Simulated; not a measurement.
A set of 12 reactions (isomerisation), with CCSD(T)/CBS values in kJ/mol:

| reaction | ΔE |
| --- | --- |
| `COC1=CC1` → `C/C=C/C=O` | -233.8 |
| `[SiH3]C[SiH]1CO1` → `C=C[SiH2][SiH2]O` | -69.3 |
| `CC1N[SiH2]1` → `C=C[SiH2]N` | -116.1 |
| `C=C(C)C=S` → `C1=CSCC1` | -48.2 |
| `OC1=CNC1` → `N/C=C/C=O` | -144.8 |
| `COC1=CC1` → `C=C(C)C=O` | -236.4 |
| `CC1N[SiH2]1` → `CN1C[SiH2]1` | 36.1 |
| `OC1=CNC1` → `C=C(O)C=N` | -125.7 |
| `C[Si](O)(F)[SiH3]` → `O[SiH2][SiH2]CF` | 285.5 |
| `CCCC(C)CCC` → `CCC(C)(C)C(C)C` | -4.8 |
| `CCC(C)(C)O` → `CCC(C)CO` | 24.3 |
| `CCCC(C)CCC` → `CC(C)CC(C)(C)C` | -5.6 |

Isolated molecules relaxed with PBE0-D4/def2-TZVP; ΔE leaves out vibrations. CCSD(T)/CBS is the MP2 limit (def2-TZVPP, def2-QZVPP) plus CCSD(T) − MP2 in def2-TZVPP, frozen cores. Double bonds are as drawn, so ΔE can hold a change between cis and trans. DFT in def2-TZVPP. One conformer a species, not always the lowest.

Problem. Give the mean, mean absolute and largest difference (level minus CCSD(T)/CBS, kJ/mol) for: PBE-D4, r2SCAN-D4, PBE0-D4, ωB97X-V, B2PLYP, PBE, r2SCAN, PBE0, MP2/def2-TZVPP, CCSD(T)/def2-TZVPP, HF/def2-QZVPP, MP2/def2-QZVPP, HF/CBS(def2), CCSD/CBS(def2). (An estimate is asked.)

Solution. The program gave:
```tsv
level	mean	mean absolute	largest
PBE-D4	3.0	9.5	23.1
r2SCAN-D4	0.9	6.7	-23.1
PBE0-D4	4.0	9.7	19.0
ωB97X-V	3.0	8.5	-14.6
B2PLYP	-1.9	6.8	-23.4
PBE	4.1	11.4	23.2
r2SCAN	1.1	7.0	-23.2
PBE0	5.0	11.1	19.2
MP2/def2-TZVPP	2.3	5.0	12.3
CCSD(T)/def2-TZVPP	-0.6	1.6	4.1
HF/def2-QZVPP	-8.6	18.1	-35.6
MP2/def2-QZVPP	2.6	5.4	11.9
HF/CBS(def2)	-8.5	18.0	-35.7
CCSD/CBS(def2)	0.0	1.9	4.6
```

The largest T1 diagnostic in the set is 0.016, for `N/C=C/C=O` (customary mark 0.02).

CCSD(T)/CBS is a level of theory with its own doubt, and the functionals carry their triple-zeta basis error, so these figures describe this set and don't rank the functionals.

Wall times of runs on species here (10 to 26 atoms): PBE-D4/def2-TZVPP single point (20 runs), 1.8 to 6 s each on 2 to 6 threads, plus one NVIDIA H100 GPU for 5 of the runs; PBE0-D4/def2-TZVP vibrational analysis (11 runs), 1.9 to 5.3 min each on 2 to 4 threads. They ran on various AMD EPYC, Arm Neoverse and Intel Xeon processors (where recorded). Some hosts and some GPUs were shared, so the times are rough. The program was a development build.
